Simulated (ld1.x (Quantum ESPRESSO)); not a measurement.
# Cm (Z = 96) ultrasoft: all-electron and pseudo phase curves

Cm, ultrasoft, made with ld1.x (Quantum ESPRESSO) 7.5 (PBE, scalar-relativistic). Core [Xe] 4f14 5d10, reference 5f7 6s2 6p6 6d1 7s2 7p0. Waves: 6s (bound): rcut 1.75, rcutus 2.00 bohr; 7s (bound): rcut 1.75, rcutus 2.00 bohr; 6p (bound): rcut 2.40, rcutus 2.55 bohr; 7p (bound, empty): rcut 2.40, rcutus 2.55 bohr; 6d (bound): rcut 1.90, rcutus 2.50 bohr; 6d channel at 0.4 Ry: rcut 1.90, rcutus 2.50 bohr; 5f (bound): rcut 1.45, rcutus 1.75 bohr; 5f channel at 2.35 Ry: rcut 1.45, rcutus 1.75 bohr. Local part: all-electron potential smoothed inside 2.50 bohr (lloc = -2). Core correction: Bessel-smoothed model core inside 0.85 bohr. Augmentation charge: built from norm-conserving waves at rcut, not smoothed further.

The phase is arctan(r·u′/u) with u = r·R(r), unwrapped; energies in Ry, scanned from -6 to 5 Ry. A pole is an energy at which the radial function vanishes at the test radius. The pseudo phase is shifted by a multiple of π to meet the all-electron one at the reference energy, and phase errors are pseudo minus all-electron; the curves can meet again beyond the range given. Levels narrower than the energy grid can be missing from the lists of poles.

For each channel, where are the poles, and over which energies does the pseudopotential scatter like the atom?

| channel | radius (bohr) | reference energy (Ry) | poles, all-electron | poles, pseudo | unbroken range about the reference energy with phases within 0.05 rad | phase error 1 Ry above the reference energy (rad) |
| --- | --- | --- | --- | --- | --- | --- |
| s | 2.77 | -0.33 | -4.05, 3.12 | -4.14, -2.67, 4.95 | not even at the reference energy | +1.043 |
| p | 2.77 | -0.08 | -1.59 | -1.71, -0.77 | not even at the reference energy | +0.369 |
| d | 2.77 | -0.15 | 1.16 | 1.08 | not even at the reference energy | -0.021 |
| f | 2.77 | -0.50 | -0.40, 4.63 | -0.49, 2.49 | not even at the reference energy | +0.025 |

A Bessel basis up to 400 Ry misses an occupied level by 0.83 Ry, so cutoffs and ghosts were not judged. The potential misses its own reference levels by up to 1.2 eV, so it is not fit for use.

Phases in the f channel:

```json
{"E (Ry)": "-6.00", "all-electron": "1.430", "pseudo": "1.429"}
{"E (Ry)": "-5.74", "all-electron": "1.427", "pseudo": "1.426"}
{"E (Ry)": "-5.48", "all-electron": "1.424", "pseudo": "1.423"}
{"E (Ry)": "-5.22", "all-electron": "1.420", "pseudo": "1.420"}
{"E (Ry)": "-4.96", "all-electron": "1.417", "pseudo": "1.417"}
{"E (Ry)": "-4.70", "all-electron": "1.413", "pseudo": "1.413"}
{"E (Ry)": "-4.44", "all-electron": "1.409", "pseudo": "1.409"}
{"E (Ry)": "-4.18", "all-electron": "1.405", "pseudo": "1.404"}
{"E (Ry)": "-3.92", "all-electron": "1.400", "pseudo": "1.399"}
{"E (Ry)": "-3.66", "all-electron": "1.394", "pseudo": "1.394"}
{"E (Ry)": "-3.40", "all-electron": "1.389", "pseudo": "1.389"}
{"E (Ry)": "-3.14", "all-electron": "1.382", "pseudo": "1.382"}
{"E (Ry)": "-2.88", "all-electron": "1.375", "pseudo": "1.375"}
{"E (Ry)": "-2.62", "all-electron": "1.366", "pseudo": "1.367"}
{"E (Ry)": "-2.36", "all-electron": "1.357", "pseudo": "1.357"}
{"E (Ry)": "-2.10", "all-electron": "1.345", "pseudo": "1.346"}
{"E (Ry)": "-1.84", "all-electron": "1.331", "pseudo": "1.332"}
{"E (Ry)": "-1.58", "all-electron": "1.313", "pseudo": "1.313"}
{"E (Ry)": "-1.32", "all-electron": "1.288", "pseudo": "1.286"}
{"E (Ry)": "-1.06", "all-electron": "1.246", "pseudo": "1.235"}
{"E (Ry)": "-0.80", "all-electron": "1.138", "pseudo": "1.050"}
{"E (Ry)": "-0.54", "all-electron": "-0.681", "pseudo": "-1.469"}
{"E (Ry)": "-0.28", "all-electron": "-1.701", "pseudo": "-1.735"}
{"E (Ry)": "-0.02", "all-electron": "-1.801", "pseudo": "-1.802"}
{"E (Ry)": "0.24", "all-electron": "-1.859", "pseudo": "-1.847"}
{"E (Ry)": "0.50", "all-electron": "-1.914", "pseudo": "-1.889"}
{"E (Ry)": "0.76", "all-electron": "-1.979", "pseudo": "-1.936"}
{"E (Ry)": "1.02", "all-electron": "-2.066", "pseudo": "-1.994"}
{"E (Ry)": "1.28", "all-electron": "-2.199", "pseudo": "-2.073"}
{"E (Ry)": "1.54", "all-electron": "-2.421", "pseudo": "-2.192"}
{"E (Ry)": "1.80", "all-electron": "-2.821", "pseudo": "-2.394"}
{"E (Ry)": "2.06", "all-electron": "-3.413", "pseudo": "-2.824"}
{"E (Ry)": "2.32", "all-electron": "-3.916", "pseudo": "-3.879"}
{"E (Ry)": "2.58", "all-electron": "-4.206", "pseudo": "-5.096"}
{"E (Ry)": "2.84", "all-electron": "-4.370", "pseudo": "-6.126"}
{"E (Ry)": "3.10", "all-electron": "-4.472", "pseudo": "-6.851"}
{"E (Ry)": "3.36", "all-electron": "-4.542", "pseudo": "-7.205"}
{"E (Ry)": "3.62", "all-electron": "-4.592", "pseudo": "-7.392"}
{"E (Ry)": "3.88", "all-electron": "-4.632", "pseudo": "-7.505"}
{"E (Ry)": "4.14", "all-electron": "-4.664", "pseudo": "-7.581"}
{"E (Ry)": "4.40", "all-electron": "-4.691", "pseudo": "-7.635"}
{"E (Ry)": "4.66", "all-electron": "-4.715", "pseudo": "-7.676"}
{"E (Ry)": "4.92", "all-electron": "-4.737", "pseudo": "-7.709"}
```

Timing: the run behind this took 3.9 s (wall time) on one thread (processor not recorded).
